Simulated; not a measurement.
Spin polarisation of the 6d6 shell in Hs. Start: [Rn] 5f14 6d(up 3, down 3) 7s2; electrons of 6d are moved from spin down to spin up, other shells keep equal spins. Calculated with a radial shooting solver on a logarithmic mesh with Libxc functionals: scalar-relativistic Kohn-Sham, PBE, spin-polarised, spherical densities, finite nucleus; Fermi nuclear charge, rms radius of each element as measured or else 0.836 A^(1/3) + 0.57 fm.

moment (Bohr magnetons),E - E(0) (eV),e(6d up) (eV),e(6d down) (eV),7s down minus up (eV),5f down minus up (eV),6p down minus up (eV)
0,0.000,-5.162,-5.162,0.000,0.000,0.000
1,-0.131,-5.411,-4.884,0.413,0.100,0.417
2,-0.526,-5.631,-4.577,0.829,0.201,0.835
3,-1.186,-5.823,-4.238,1.250,0.301,1.254
4,-2.112,-5.985,-3.865,1.678,0.401,1.674

At moment 4 the spin-polarisation energy is -2.112 eV and the 6d exchange splitting 2.121 eV, that is 0.530 eV per Bohr magneton; E = -I m^2/4 would give I = 0.528 eV.

Time and hardware: 5 timed runs behind this needed 0.35 to 0.36 s of wall time each (median 0.35 s), on one thread (processor not recorded).
